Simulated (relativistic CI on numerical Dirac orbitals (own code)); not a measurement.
# Line list: Forbidden lines, At60+

These numbers are calculated, not measured: Dirac-Coulomb-Breit CI, separate exchange-only KLI orbitals for each configuration, model QED (radiative potential, 1s self-energy scaled to tabulated hydrogen-like ionisation energies), unscaled Slater integrals (own radial code, finite nucleus).

Configuration list (outside the closed core [Ne]): 3s²3p⁶3d⁷, 3s²3p⁵3d⁸, 3s²3p⁴3d⁹, 3s3p⁶3d⁸, 3p⁶3d⁹, 3s3p⁵3d⁹, 3s²3p⁶3d⁶4s, 3s²3p⁶3d⁶4p, 3s²3p⁴3d⁸4s, 3s²3p⁶3d⁶4d, 3s²3p⁴3d⁸4p, 3s²3p⁵3d⁷4s, 3s²3p⁶3d⁶4f, 3s²3p⁵3d⁷4p, 3s²3p⁶3d⁵4s², 3s3p⁶3d⁷4s. Levels of other configurations are missing.

| λ vac (nm) | Lower | Upper | Type | A (s⁻¹) | log gf |
| --- | --- | --- | --- | --- | --- |
| 0.48696 | 3s²3p⁶3d⁷ ⁴F9/2 [1] | 3s²3p⁶3d⁶4s ⁶D9/2 [131] | E2 | 8.85e+09 | -3.50 |
| 0.48719 | 3s²3p⁶3d⁷ ⁴F9/2 [1] | 3s²3p⁶3d⁶4s ⁶D7/2 [130] | E2 | 1.74e+09 | -4.30 |
| 0.49022 | 3s²3p⁶3d⁷ ²P3/2 [2] | 3s²3p⁶3d⁶4s ⁶D7/2 [130] | E2 | 1.36e+09 | -4.41 |
| 0.49203 | 3s²3p⁶3d⁷ ²D5/2 [3] | 3s²3p⁶3d⁶4s ⁶D7/2 [130] | E2 | 1.30e+09 | -4.42 |
| 0.51045 | 3s²3p⁶3d⁷ ⁴F9/2 [1] | 3s²3p⁶3d⁶4s ⁴P5/2 [124] | E2 | 2.11e+10 | -3.31 |
| 0.51053 | 3s²3p⁶3d⁷ ²D5/2 [3] | 3s²3p⁶3d⁶4s ⁴P1/2 [127] | E2 | 3.92e+10 | -3.51 |
| 0.51185 | 3s²3p⁶3d⁷ ⁴F9/2 [1] | 3s²3p⁶3d⁶4s ²F7/2 [123] | E2 | 3.35e+10 | -2.98 |
| 0.51272 | 3s²3p⁶3d⁷ ⁴F9/2 [1] | 3s²3p⁶3d⁶4s ⁴F9/2 [122] | E2 | 1.94e+10 | -3.12 |
| 0.51325 | 3s²3p⁶3d⁷ ²P3/2 [2] | 3s²3p⁶3d⁶4s ²D3/2 [125] | E2 | 3.56e+10 | -3.25 |
| 0.51344 | 3s²3p⁶3d⁷ ⁴F7/2 [4] | 3s²3p⁶3d⁶4s ⁶D7/2 [130] | E2 | 3.57e+09 | -3.95 |
| 0.51377 | 3s²3p⁶3d⁷ ²P3/2 [2] | 3s²3p⁶3d⁶4s ⁴P5/2 [124] | E2 | 4.00e+09 | -4.02 |
| 0.51504 | 3s²3p⁶3d⁷ ⁴F9/2 [5] | 3s²3p⁶3d⁶4s ⁶D7/2 [130] | E2 | 1.36e+09 | -4.36 |
| 0.51518 | 3s²3p⁶3d⁷ ²P3/2 [2] | 3s²3p⁶3d⁶4s ²F7/2 [123] | E2 | 8.25e+09 | -3.58 |
| 0.51524 | 3s²3p⁶3d⁷ ²D5/2 [3] | 3s²3p⁶3d⁶4s ²D3/2 [125] | E2 | 1.71e+10 | -3.56 |
| 0.51576 | 3s²3p⁶3d⁷ ²D5/2 [3] | 3s²3p⁶3d⁶4s ⁴P5/2 [124] | E2 | 4.61e+09 | -3.96 |
| 0.51670 | 3s²3p⁶3d⁷ ⁴P5/2 [7] | 3s²3p⁶3d⁶4s ⁶D7/2 [130] | E2 | 5.22e+09 | -3.78 |
| 0.51719 | 3s²3p⁶3d⁷ ²D5/2 [3] | 3s²3p⁶3d⁶4s ²F7/2 [123] | E2 | 1.90e+10 | -3.22 |
| 0.51807 | 3s²3p⁶3d⁷ ²D5/2 [3] | 3s²3p⁶3d⁶4s ⁴F9/2 [122] | E2 | 1.85e+09 | -4.13 |
| 0.52026 | 3s²3p⁶3d⁷ ²F5/2 [11] | 3s²3p⁶3d⁶4s ⁶D7/2 [130] | E2 | 5.80e+08 | -4.73 |
| 7.4087 | 3s²3p⁶3d⁷ ⁴P5/2 [7] | 3s²3p⁶3d⁷ ²D5/2 [18] | M1 | 9.08e+06 | -4.35 |
| 7.7726 | 3s²3p⁶3d⁷ ²D5/2 [3] | 3s²3p⁶3d⁷ ²D3/2 [12] | M1 | 6.68e+06 | -4.62 |
| 8.1646 | 3s²3p⁶3d⁷ ⁴F7/2 [4] | 3s²3p⁶3d⁷ ²G7/2 [17] | M1 | 8.09e+06 | -4.19 |
| 8.2170 | 3s²3p⁶3d⁷ ²F5/2 [11] | 3s²3p⁶3d⁷ ²D5/2 [18] | M1 | 1.12e+07 | -4.17 |
| 8.4010 | 3s²3p⁶3d⁷ ⁴F9/2 [1] | 3s²3p⁶3d⁷ ²H11/2 [9] | M1 | 1.36e+06 | -4.76 |
| 8.4905 | 3s²3p⁶3d⁷ ⁴F5/2 [13] | 3s²3p⁶3d⁷ ²D3/2 [19] | M1 | 4.24e+07 | -3.74 |
| 8.5890 | 3s²3p⁶3d⁷ ⁴F9/2 [5] | 3s²3p⁶3d⁷ ²G7/2 [17] | M1 | 1.11e+07 | -4.01 |
| 8.7856 | 3s²3p⁶3d⁷ ⁴F9/2 [5] | 3s²3p⁶3d⁷ ²H9/2 [15] | M1 | 1.55e+07 | -3.75 |
| 8.8186 | 3s²3p⁶3d⁷ ⁴P3/2 [14] | 3s²3p⁶3d⁷ ²D3/2 [19] | M1 | 2.14e+07 | -4.00 |
| 8.9672 | 3s²3p⁶3d⁷ ⁴F7/2 [4] | 3s²3p⁶3d⁷ ⁴F5/2 [13] | M1 | 4.32e+07 | -3.50 |
| 9.0124 | 3s²3p⁶3d⁷ ⁴F9/2 [1] | 3s²3p⁶3d⁷ ⁴F9/2 [5] | M1 | 1.62e+07 | -3.70 |
| 9.0664 | 3s²3p⁶3d⁷ ²D5/2 [3] | 3s²3p⁶3d⁷ ²F5/2 [11] | M1 | 6.66e+06 | -4.31 |
| 9.2427 | 3s²3p⁶3d⁷ ²P1/2 [8] | 3s²3p⁶3d⁷ ⁴P1/2 [16] | M1 | 2.52e+07 | -4.19 |
| 9.4365 | 3s²3p⁶3d⁷ ⁴P3/2 [6] | 3s²3p⁶3d⁷ ⁴P3/2 [14] | M1 | 2.20e+07 | -3.93 |
| 9.4563 | 3s²3p⁶3d⁷ ²H11/2 [9] | 3s²3p⁶3d⁷ ²H9/2 [15] | M1 | 9.65e+06 | -3.89 |
| 9.4951 | 3s²3p⁶3d⁷ ²P3/2 [2] | 3s²3p⁶3d⁷ ²P1/2 [8] | M1 | 1.94e+07 | -4.28 |
| 9.5323 | 3s²3p⁶3d⁷ ⁴F9/2 [1] | 3s²3p⁶3d⁷ ⁴F7/2 [4] | M1 | 2.70e+07 | -3.53 |
| 9.5659 | 3s²3p⁶3d⁷ ²P3/2 [2] | 3s²3p⁶3d⁷ ⁴P5/2 [7] | M1 | 8.07e+06 | -4.18 |
| 9.6511 | 3s²3p⁶3d⁷ ⁴P5/2 [7] | 3s²3p⁶3d⁷ ⁴P3/2 [14] | M1 | 2.06e+07 | -3.94 |
| 9.6769 | 3s²3p⁶3d⁷ ²D3/2 [12] | 3s²3p⁶3d⁷ ²D5/2 [18] | M1 | 7.46e+06 | -4.20 |
| 9.7865 | 3s²3p⁶3d⁷ ²P3/2 [2] | 3s²3p⁶3d⁷ ⁴P3/2 [6] | M1 | 1.27e+07 | -4.14 |
| 9.8435 | 3s²3p⁶3d⁷ ⁴P3/2 [6] | 3s²3p⁶3d⁷ ⁴F5/2 [13] | M1 | 5.70e+06 | -4.30 |
| 9.9248 | 3s²3p⁶3d⁷ ²F7/2 [10] | 3s²3p⁶3d⁷ ²G7/2 [17] | M1 | 4.19e+06 | -4.30 |
| 10.307 | 3s²3p⁶3d⁷ ²D5/2 [3] | 3s²3p⁶3d⁷ ⁴P5/2 [7] | M1 | 7.23e+06 | -4.16 |
| 10.564 | 3s²3p⁶3d⁷ ²D5/2 [3] | 3s²3p⁶3d⁷ ⁴P3/2 [6] | M1 | 1.44e+07 | -4.02 |
| 11.801 | 3s²3p⁶3d⁷ ²D5/2 [3] | 3s²3p⁶3d⁷ ⁴F7/2 [4] | M1 | 2.57e+06 | -4.37 |

Terms are leading LS components. Brackets give the number of a level in order of energy, since labels repeat. The list gives strong lines, with weight on those to low levels, among the lowest 200 of 2750 levels, so that lines to higher ones, which can be the strongest, are missing. Levels whose partners in the same complex of configurations lie outside the list can be far off, and so can their lines. Rates are taken at the computed energies, electric ones in the length gauge.

At this charge energies of transitions that change n are usually good to better than 1 %, and those within a shell (Δn = 0) to a few per cent.

LS names give the leading component of a level, which can be under half, so a name can repeat, a term be missing and a line seem to break the LS rules.

Timing: the calculation behind this took 1 s of wall time on one thread (processor not recorded).
